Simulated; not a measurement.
Problem. Np41+, 52 electrons, occupied as [Kr] 4d10 4f6. Calculated with a radial shooting solver on a logarithmic mesh with Libxc functionals: Dirac Kohn-Sham, BLYP, spin-unpolarised, spherical densities, finite nucleus; open shells fill j = l - 1/2 first; Fermi nuclear charge, rms radius 5.7436 fm. Some entries of the table are withheld. Estimate them.

| orbital | occ. | eigenvalue (hartree) | <r> (bohr) |
|---|---|---|---|
| 1s1/2 | 2 | -4424.644 | 0.01344 |
| 2s1/2 | 2 | -878.9396 | 0.05561 |
| 2p1/2 | 2 | (1) | 0.04493 |
| 2p3/2 | 4 | (2) | 0.05529 |
| 3s1/2 | 2 | -266.9300 | 0.1443 |
| 3p1/2 | 2 | -254.0965 | 0.1354 |
| 3p3/2 | 4 | -219.4697 | 0.1536 |
| 3d3/2 | 4 | -199.0274 | 0.1324 |
| 3d5/2 | 6 | -192.0265 | 0.1377 |
| 4s1/2 | 2 | -108.2417 | 0.3030 |
| 4p1/2 | 2 | -102.4155 | 0.2994 |
| 4p3/2 | 4 | -92.30403 | 0.3303 |
| 4d3/2 | 4 | -83.05872 | (3) |
| 4d5/2 | 6 | -81.09149 | (4) |
| 4f5/2 | 6 | -69.46509 | 0.3039 |
| 4f7/2 | 0 | -68.89056 | 0.3077 |

Solution. 
(1) 2p1/2 eigenvalue (hartree): -850.9639
(2) 2p3/2 eigenvalue (hartree): -702.4406
(3) 4d3/2 <r> (bohr): 0.3208
(4) 4d5/2 <r> (bohr): 0.3294

Timing: the run behind this took 0.15 s on one thread of Arm Neoverse N1. The host was shared, so the time is rough.
